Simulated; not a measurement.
`[InH2][CH]1C[SiH2]1` + `CCF` → `C[CH](F)[InH2]` + `C1C[SiH2]1`  (formal exchange of groups at the In–C bond)

Computed with an electronic-structure code on PBE0-D4/def2-TZVP structures; ΔE is electronic, products minus reactants. CBS: MP2 limit from def2 TZ/QZ plus the TZ coupled-cluster correction, frozen cores. Functionals use def2-TZVPP. B3LYP here is the variant with VWN-RPA as its local correlation; programs differ in this. Elements past krypton have def2 core potentials. For In outer-core shells are correlated without core-valence functions, which leaves a few kJ/mol of doubt a bond.

| level | ΔE (kcal/mol) | difference from CCSD(T)/CBS |
| --- | --- | --- |
| B2PLYP | 10.8 | -1.3 |
| PBE | 9.2 | -2.9 |
| r2SCAN | 10.3 | -1.8 |
| B3LYP | 9.1 | -3.0 |
| HF/def2-TZVPP | 11.1 | -1.0 |
| MP2/def2-TZVPP | 13.8 | 1.7 |
| MP2/def2-QZVPP | 13.9 | 1.8 |
| SCS-MP2/def2-QZVPP | 12.9 | 0.8 |
| MP2/CBS(def2) | 13.9 | 1.8 |
| CCSD/CBS(def2) | 11.8 | -0.3 |
| CCSD(T)/CBS | 12.1 | 0 |

Largest T1 diagnostic among the species: 0.013.

From PBE to PBE0 (25 % exact exchange), in def2-TZVPP and without D4, ΔE moves by +1.3 kcal/mol. In def2-TZVPP, CCSD(T) changes the Hartree–Fock value by +0.8 kcal/mol (the triples alone add +0.3 kcal/mol) and MP2 changes it by +2.6 kcal/mol.

CCSD(T)/CBS has its own doubt, a few kJ/mol and more with outer-core shells, so smaller differences from it don't rank the levels.

Wall-clock times of runs on species here (8 to 11 atoms): PBE0-D4/def2-TZVPP single point (4 runs), 1.6 to 6 s each; CCSD(T)/def2-TZVPP single point (4 runs), 9.5 s to 12 min each. They ran on 2 to 4 threads of various Arm Neoverse and Intel Xeon processors (where recorded). Some hosts were shared, and the program was a development build.
